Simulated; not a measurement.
All-electron atom: Sg2+ in [Rn] 5f14 6d2.5 7s1.5 (fractional occupations, a model configuration). Method: Dirac Kohn-Sham, LDA (Slater exchange, VWN5 correlation), spin-unpolarised, spherical densities, point nucleus; open shells fill j = l - 1/2 first; computed with a radial shooting solver on a logarithmic mesh with Libxc functionals.

Spin-orbit splittings of the eigenvalues, e(l+1/2) - e(l-1/2), with zeta = 2 splitting/(2l+1) and mean radii in bohr:

2p: occ. 6; splitting (eV) 7988; zeta (eV) 5325; <r> j=l-1/2 0.03521; <r> j=l+1/2 0.04758
3p: occ. 6; splitting (eV) 1908; zeta (eV) 1272; <r> j=l-1/2 0.1092; <r> j=l+1/2 0.1313
3d: occ. 10; splitting (eV) 346.6; zeta (eV) 138.6; <r> j=l-1/2 0.1122; <r> j=l+1/2 0.1184
4p: occ. 6; splitting (eV) 531.5; zeta (eV) 354.3; <r> j=l-1/2 0.2488; <r> j=l+1/2 0.2900
4d: occ. 10; splitting (eV) 90.22; zeta (eV) 36.09; <r> j=l-1/2 0.2822; <r> j=l+1/2 0.2935
4f: occ. 14; splitting (eV) 25.90; zeta (eV) 7.399; <r> j=l-1/2 0.2739; <r> j=l+1/2 0.2792
5p: occ. 6; splitting (eV) 145.8; zeta (eV) 97.18; <r> j=l-1/2 0.5173; <r> j=l+1/2 0.6019
5d: occ. 10; splitting (eV) 21.07; zeta (eV) 8.428; <r> j=l-1/2 0.6469; <r> j=l+1/2 0.6743
5f: occ. 14; splitting (eV) 3.711; zeta (eV) 1.060; <r> j=l-1/2 0.8524; <r> j=l+1/2 0.8763
6p: occ. 6; splitting (eV) 25.49; zeta (eV) 16.99; <r> j=l-1/2 1.179; <r> j=l+1/2 1.433
6d: occ. 2.5; splitting (eV) 1.764; zeta (eV) 0.7057; <r> j=l-1/2 1.985; <r> j=l+1/2 2.106
6f: occ. 0; splitting (eV) 0.02746; zeta (eV) 0.007845; <r> j=l-1/2 5.562; <r> j=l+1/2 5.614
7p: occ. 0; splitting (eV) 3.190; zeta (eV) 2.126; <r> j=l-1/2 3.101; <r> j=l+1/2 3.666

Run time: the run behind this took 0.19 s of wall time on one thread (processor not recorded).
